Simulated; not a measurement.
F3Si (SMILES F[Si](F)F), doublet, at a GFN2-xTB geometry.

Input for the program:
Input:
```yaml
crystal:
  periodic: [false, false, false]
  atoms:
    - {symbol: F, position_ang: [1.45897544, 0.00611585, -0.16670084]}
    - {symbol: Si, position_ang: [-0.01625899, -0.01100853, 0.42782874]}
    - {symbol: F, position_ang: [-0.71842192, 1.26220476, -0.21712895]}
    - {symbol: F, position_ang: [-0.71526175, -1.25119624, -0.28168158]}
basis:
  gaussian:
    orbitals: aug-pcseg-1.json
hamiltonian:
  xc: {name: SVWN5}
magnetization: {spin_polarized: true, initial_magnetization: 1}
```
The basis file holds aug-pcseg-1 in the JSON format of the Basis Set Exchange.

Question: What does this run give for the <S^2>, number of basis functions, total energy?

Answer: 
```yaml
"<S^2>": 0.751
number_of_basis_functions: 96
total_energy: -586.0589 Eh
```
